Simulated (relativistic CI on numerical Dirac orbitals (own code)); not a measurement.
**Cn XCVI: q coefficients and field-shift factors**

Computed by Dirac-Coulomb-Breit CI, KLI orbitals optimised for each configuration, derivatives by finite differences, unscaled Slater integrals, QED left out (own radial code, finite nucleus).

CI space (outside the closed core [Ne]): 3s2.3p5, 3s2.3p4.3d, 3s.3p6, 3s.3p5.3d, 3s.3p4.3d2, 3p6.3d, 3p5.3d2, 3p4.3d3. Double excitations out of closed p, d and f shells are left out; levels of such configurations are missing from the list, as are those of other unlisted configurations, and high levels can miss mixing partners.

With x = (α/α₀)² − 1 an excitation energy changes as ω = ω₀ + qx; K = 2q/ω₀ is the relative enhancement. Terms are leading LS components, so labels can repeat. The field-shift factor is F = δν/δ⟨r²⟩ for the transition from the lowest level.

Lowest level 3s2.3p5 2P°_3/2.

| Level | ω₀ (cm⁻¹) | q (cm⁻¹) | F (GHz/fm²) |
| --- | --- | --- | --- |
| 3s2.3p4.3d 2D_3/2 | 3303015 | 458900 | 797 |
| 3s2.3p4.3d 4D_5/2 | 3396706 | 447100 | 812 |
| 3s2.3p4.3d 2F_7/2 | 3403140 | 415800 | 820 |
| 3s2.3p4.3d 4P_1/2 | 3411348 | 464800 | 757 |
| 3s2.3p4.3d 2D_3/2 | 3715481 | 473300 | 859 |
| 3s2.3p4.3d 2F_7/2 | 7593528 | 4.957e+06 | 2000 |
| 3s2.3p4.3d 4F_9/2 | 7610296 | 4.941e+06 | 2040 |
| 3s2.3p4.3d 2P_1/2 | 7761515 | 5.005e+06 | 1830 |
| 3s2.3p4.3d 2D_5/2 | 8032573 | 5.004e+06 | 2040 |
| 3s2.3p4.3d 2P_3/2 | 8133853 | 5.016e+06 | 2050 |
| 3s2.3p4.3d 2D_5/2 | 8193793 | 5.018e+06 | 1980 |
| 3s2.3p5 2P°_1/2 | 23776895 | 4.228e+07 | -80000 |
| 3s.3p6 2S_1/2 | 26767577 | 4.262e+07 | -195000 |
| 3s2.3p4.3d 4D_1/2 | 26963805 | 4.267e+07 | -153000 |
| 3s2.3p4.3d 4F_3/2 | 27037970 | 4.265e+07 | -78800 |
| 3s2.3p4.3d 2G_7/2 | 27108995 | 4.257e+07 | -78600 |
| 3s2.3p4.3d 4F_5/2 | 27113736 | 4.263e+07 | -78700 |
| 3s2.3p4.3d 2D_5/2 | 27610094 | 4.28e+07 | -79300 |
| 3s2.3p4.3d 2D_3/2 | 27672907 | 4.282e+07 | -79400 |
| 3s.3p6 2S_1/2 | 27898935 | 4.283e+07 | -165000 |
| 3s.3p5.3d 4P°_1/2 | 30200418 | 4.295e+07 | -357000 |
| 3s.3p5.3d 4P°_3/2 | 30353288 | 4.295e+07 | -357000 |
| 3s.3p5.3d 2F°_7/2 | 30424136 | 4.294e+07 | -357000 |

At this charge energies of transitions that change n are usually good to better than 1 %, and those within a shell (Δn = 0) to a few per cent.

Problem. Which transition from the lowest level has the largest |K|?

Solution. 3s2.3p5 2P°_1/2 at 23776895 cm⁻¹, K = 3.56.
